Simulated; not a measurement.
Cf+, configuration [Rn] 5f10 7s1.

All-electron calculation, scalar-relativistic Kohn-Sham, r2SCAN, spin-polarised, spherical densities, finite nucleus; open shells are filled with parallel spins first (spin-orbit coupling, left out, can overturn this in heavy ions); meta-GGA in the generalised Kohn-Sham scheme; Fermi nuclear charge, rms radius 5.84 fm (estimated from 0.836 A^(1/3) + 0.57 fm); hard spherical wall at 3.5 bohr. Program: a radial shooting solver on a logarithmic mesh with Libxc functionals.

Energy parts (eV):
part                       energy
total                  -895686.24
kinetic                1082943.14
electron-nucleus      -2294794.34
Hartree                 330601.68
exchange-correlation    -14436.72

Orbitals (lengths in bohr, moments of r in powers of bohr; r(max) is where P^2 peaks):
| orbital | occ. | eigenvalue (eV) | r(max) |
|---|---|---|---|
| 1s up | 1 | -135630.5 | 0.007210 |
| 1s down | 1 | -135630.5 | 0.007210 |
| 2s up | 1 | -26031.48 | 0.04368 |
| 2s down | 1 | -26031.46 | 0.04368 |
| 2p up | 3 | -21114.21 | 0.03806 |
| 2p down | 3 | -21114.19 | 0.03806 |
| 3s up | 1 | -6718.688 | 0.1241 |
| 3s down | 1 | -6717.943 | 0.1241 |
| 3p up | 3 | -5369.560 | 0.1285 |
| 3p down | 3 | -5368.771 | 0.1285 |
| 3d up | 5 | -4306.952 | 0.1055 |
| 3d down | 5 | -4306.343 | 0.1055 |
| 4s up | 1 | -1780.752 | 0.2757 |
| 4s down | 1 | -1780.374 | 0.2757 |
| 4p up | 3 | -1339.862 | 0.2975 |
| 4p down | 3 | -1339.614 | 0.2975 |
| 4d up | 5 | -933.1661 | 0.3001 |
| 4d down | 5 | -932.8539 | 0.3002 |
| 4f up | 7 | -517.4271 | 0.2581 |
| 4f down | 7 | -516.7900 | 0.2582 |
| 5s up | 1 | -406.0733 | 0.5653 |
| 5s down | 1 | -404.0350 | 0.5645 |
| 5p up | 3 | -266.9525 | 0.6308 |
| 5p down | 3 | -264.1346 | 0.6295 |
| 5d up | 5 | -129.4195 | 0.7047 |
| 5d down | 5 | -126.0152 | 0.7028 |
| 6s up | 1 | -58.6331 | 1.193 |
| 6s down | 1 | -55.9996 | 1.200 |
| 6p up | 3 | -26.2332 | 1.451 |
| 6p down | 3 | -24.2808 | 1.460 |
| 5f up | 7 | -4.9459 | 0.8729 |
| 5f down | 3 | -1.6774 | 0.8733 |
| 6d up | 0 | 3.7673 | 1.955 |
| 6d down | 0 | 5.8608 | 1.931 |
| 7s up | 1 | 9.2757 | 2.409 |
| 7s down | 0 | 12.6370 | 2.414 |
| 7p up | 0 | 28.2213 | 2.588 |
| 7p down | 0 | 31.6226 | 2.605 |
| 6f up | 0 | 35.3698 | 2.442 |
| 6f down | 0 | 38.1107 | 2.462 |

The highest occupied level is 7s up at 9.276 eV. The configuration is held as typed, so some empty levels lie below it. The pressure on the wall is 279 GPa.

Timing: the run behind this took 0.37 s of wall time on one thread (processor not recorded).
